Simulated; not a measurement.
All-electron atom: Rf in [Rn] 5f14 6d2 7s2.

All-electron calculation, Dirac Kohn-Sham, BLYP, spin-unpolarised, spherical densities, finite nucleus; open shells fill j = l - 1/2 first; Fermi nuclear charge, rms radius 5.95 fm (estimated from 0.836 A^(1/3) + 0.57 fm). Program: a radial shooting solver on a logarithmic mesh with Libxc functionals.

Energy parts (eV):
| part | energy |
|---|---|
| total | -1053476.95 |
| kinetic | 1397551.65 |
| electron-nucleus | -2819633.43 |
| Hartree | 385129.60 |
| exchange-correlation | -16524.78 |

Orbitals (lengths in bohr, moments of r in powers of bohr; r(max) is where P^2 peaks):
orbital	occ.	eigenvalue (eV)	r(max)	<r>	<r^4>	<r^2>	small-component weight
1s1/2	2	-157131.7	0.006357	0.01125	9.893e-08	0.0001814	1.71e-01
2s1/2	2	-30826.77	0.03978	0.04625	0.00001250	0.002612	4.13e-02
2p1/2	2	-29918.67	0.02712	0.03662	6.791e-06	0.001735	4.17e-02
2p3/2	4	-22725.51	0.03777	0.04863	0.00001646	0.002887	3.32e-02
3s1/2	2	-8073.630	0.1133	0.1214	0.0004451	0.01705	1.44e-02
3p1/2	2	-7642.443	0.1039	0.1130	0.0003663	0.01506	1.44e-02
3p3/2	4	-5933.057	0.1247	0.1344	0.0006946	0.02105	1.19e-02
3d3/2	4	-5256.077	0.09486	0.1150	0.0004254	0.01554	1.18e-02
3d5/2	6	-4938.529	0.1002	0.1211	0.0005050	0.01710	1.12e-02
4s1/2	2	-2198.443	0.2510	0.2613	0.008541	0.07727	5.49e-03
4p1/2	2	-1993.771	0.2457	0.2575	0.008392	0.07571	5.40e-03
4p3/2	4	-1521.652	0.2845	0.2977	0.01469	0.1007	4.42e-03
4d3/2	4	-1200.150	0.2708	0.2904	0.01439	0.09712	4.20e-03
4d5/2	6	-1118.468	0.2813	0.3016	0.01660	0.1045	3.98e-03
4f5/2	6	-694.8812	0.2329	0.2826	0.01470	0.09258	3.63e-03
4f7/2	8	-671.6717	0.2373	0.2879	0.01572	0.09594	3.54e-03
5s1/2	2	-519.5592	0.5064	0.5259	0.1336	0.3096	1.97e-03
5p1/2	2	-432.4968	0.5145	0.5389	0.1511	0.3265	1.86e-03
5p3/2	4	-305.8285	0.5904	0.6222	0.2686	0.4348	1.48e-03
5d3/2	4	-178.6763	0.6196	0.6730	0.3951	0.5144	1.24e-03
5d5/2	6	-160.1786	0.6427	0.7006	0.4656	0.5576	1.16e-03
5f5/2	6	-17.9423	0.7353	0.9311	2.229	1.046	6.91e-04
5f7/2	8	-14.9622	0.7511	0.9622	2.647	1.123	6.55e-04
6s1/2	2	-75.7406	1.049	1.145	3.100	1.467	4.90e-04
6p1/2	2	-48.6666	1.126	1.263	4.824	1.795	4.01e-04
6p3/2	4	-28.3492	1.346	1.546	11.24	2.701	2.64e-04
6d3/2	2	-2.2953	1.888	2.727	195.8	9.235	8.61e-05
6d5/2	0	-1.4658	2.058	3.109	369.9	12.25	6.70e-05
7s1/2	2	-5.5157	2.775	3.320	254.3	12.56	5.23e-05

The highest occupied level is 6d3/2 at -2.295 eV. Summed over all electrons, <r^2> = 87.98 bohr^2, which gives a Langevin (diamagnetic) susceptibility term of -69.7 x 10^-6 cm^3/mol. The electron density at the nucleus is 1.719e+07 e/bohr^3. For comparison, the ionisation energy in NIST's Atomic Spectra Database is 6.02 eV (theoretical). In exact Kohn-Sham theory the highest level is minus the ionisation energy, but local and semilocal functionals leave it too shallow, through self-interaction and a potential that decays too fast; potentials with the right tail come closer. The density falls to 0.001 e/bohr^3 at r = 4.97 bohr.

Beside tabulated values, note that spin-unpolarised runs miss the spin-polarisation part of the exchange energy of open shells.

Timing: the run behind this took 0.3 s of wall time on one thread (processor not recorded).
